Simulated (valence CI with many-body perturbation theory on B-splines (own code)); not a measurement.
## Ds XXIX: calculated level list

Method: configuration interaction combined with many-body perturbation theory (CI+MBPT): four valence electrons over a frozen Dirac-Fock core [Xe] 4f14 5d10, a basis of 7 s, 7 p, 7 d, 7 f, 4 g, 2 h functions for each j, with the one-electron correlation potential Σ1, the two-electron term Σ2, the three-electron term Σ3, Breit, model QED; selected CI, second order for the rest (own B-spline code, finite nucleus).

No measured spectrum was set against this ion. As an estimate, large intervals hold to a few tenths of a per cent, small ones and those within an open d or f shell to about a per cent. The start configuration was taken from a lighter ion of the sequence.

Levels 1 to 36 of 36, with energies above the lowest level, (5f5/2^4) J=4. "Leading %" is the weight of the configuration and term that name the level; weights of strongly mixed levels are sums over their largest components and can fall short. In the jj column 3d3/2^4 stands for four electrons in 3d with j = 3/2.

```
No.  Configuration  Term  J  E (cm⁻¹)  Leading %      g               Leading jj  Second component
  1            5f⁴    ⁵I  4       0.0         45  0.753           5f5/2^4 (91 %)       36 % 5f⁴ ³H
  2          5f³6s   ⁵I°  4     14653         68  0.671        5f5/2^3 6s (94 %)    27 % 5f³6s ³H°
  3            5f⁴    ³F  2     19777         37  0.857           5f5/2^4 (96 %)       17 % 5f⁴ ³D
  4          5f³6s   ⁵I°  5     26689         37  0.946        5f5/2^3 6s (92 %)    24 % 5f³6s ³I°
  5          5f³6s   ⁵F°  1     43042         45  0.384        5f5/2^3 6s (92 %)    40 % 5f³6s ³D°
  6            5f⁴    ⁵I  5     45809         73  0.938     5f5/2^3 5f7/2 (94 %)       22 % 5f⁴ ³H
  7          5f³6s   ³D°  2     48088         29  1.158        5f5/2^3 6s (93 %)    25 % 5f³6s ⁵F°
  8            5f⁴    ⁵I  4     58373         32  0.958     5f5/2^3 5f7/2 (88 %)       20 % 5f⁴ ³G
  9          5f³6s   ⁵G°  2     58464         55  0.550        5f5/2^3 6s (90 %)    29 % 5f³6s ³F°
 10            5f⁴    ³P  0     60104         55                  5f5/2^4 (92 %)       32 % 5f⁴ ⁵D
 11            5f⁴    ⁵F  1     61496         63  0.235     5f5/2^3 5f7/2 (97 %)       32 % 5f⁴ ³D
 12            5f⁴    ⁵I  6     63656         39  0.981     5f5/2^3 5f7/2 (86 %)       38 % 5f⁴ ³K
 13          5f³6s   ⁵G°  3     65701         28  1.047        5f5/2^3 6s (88 %)    22 % 5f³6s ³F°
 14            5f⁴    ³G  3     67977         40  0.994     5f5/2^3 5f7/2 (97 %)       31 % 5f⁴ ⁵F
 15            5f⁴    ³K  7     68539         36  0.996     5f5/2^3 5f7/2 (92 %)       34 % 5f⁴ ³L
 16            5f⁴    ⁵G  2     68889         42  0.764     5f5/2^3 5f7/2 (97 %)       15 % 5f⁴ ³D
 17            5f⁴    ⁵G  3     70876         44  1.037     5f5/2^3 5f7/2 (98 %)       27 % 5f⁴ ³F
 18            5f⁴    ³M  8     71692         31  1.007     5f5/2^3 5f7/2 (96 %)       25 % 5f⁴ ¹L
 19          5f³6s   ⁵I°  6     72441         74  1.070  5f5/2^2 5f7/2 6s (94 %)    12 % 5f³6s ³I°
 20          5f³6s   ⁵I°  5     75216         54  0.945  5f5/2^2 5f7/2 6s (89 %)    18 % 5f³6s ³I°
 21            5f⁴    ³P  2     76230         30  1.355     5f5/2^3 5f7/2 (92 %)       25 % 5f⁴ ⁵S
 22         5f²6s²    ³H  4     78129         77  0.850      5f5/2^2 6s^2 (94 %)    16 % 5f²6s² ¹G
 23            5f⁴    ³G  5     84076         25  1.071     5f5/2^3 5f7/2 (90 %)       22 % 5f⁴ ³I
 24          5f³6s   ³G°  4     86777         33  0.965  5f5/2^2 5f7/2 6s (94 %)    19 % 5f³6s ⁵I°
 25          5f³6s   ⁵F°  2     90048         41  1.347  5f5/2^2 5f7/2 6s (96 %)    29 % 5f³6s ⁵S°
 26          5f³6s   ⁵F°  3     90946         50  1.100  5f5/2^2 5f7/2 6s (97 %)    22 % 5f³6s ⁵G°
 27          5f³6s   ³I°  5     92468         42  1.061  5f5/2^2 5f7/2 6s (99 %)    27 % 5f³6s ³G°
 28         5f²6s²    ³F  2     92761         67  0.780      5f5/2^2 6s^2 (92 %)    25 % 5f²6s² ¹D
 29            5f⁴    ³F  4     94370         24  1.142     5f5/2^3 5f7/2 (84 %)       20 % 5f⁴ ⁵F
 30          5f³6s   ⁵I°  7     94790         48  1.101  5f5/2^2 5f7/2 6s (82 %)    33 % 5f³6s ³K°
 31          5f³6s   ⁵F°  1    101250         33  0.996  5f5/2^2 5f7/2 6s (93 %)    21 % 5f³6s ⁵D°
 32          5f³6s   ³K°  6    101720         58  0.931  5f5/2^2 5f7/2 6s (97 %)    33 % 5f³6s ³I°
 33            5f⁴    ⁵D  1    102110         64  1.496     5f5/2^3 5f7/2 (95 %)       34 % 5f⁴ ³P
 34          5f³6s   ⁵F°  4    102760         37  1.132  5f5/2^2 5f7/2 6s (90 %)    26 % 5f³6s ¹G°
 35          5f³6s   ³F°  2    103220         27  1.118  5f5/2^2 5f7/2 6s (91 %)    22 % 5f³6s ⁵S°
 36            5f⁴    ⁵I  6    104530         52  0.997   5f5/2^2 5f7/2^2 (88 %)       33 % 5f⁴ ³K
```

Where two levels of one J and parity lie close, their mixing, g and order are uncertain.

The ionisation energy to 5f³ ⁴I°9/2 of the next ion comes out as 743.68 eV. All 36 levels together are meant to be complete up to 105310 cm⁻¹.

Run time: the run behind this took 3.7 min of wall time on one thread of Arm Neoverse N1. The host was shared with other jobs, which can slow a run.
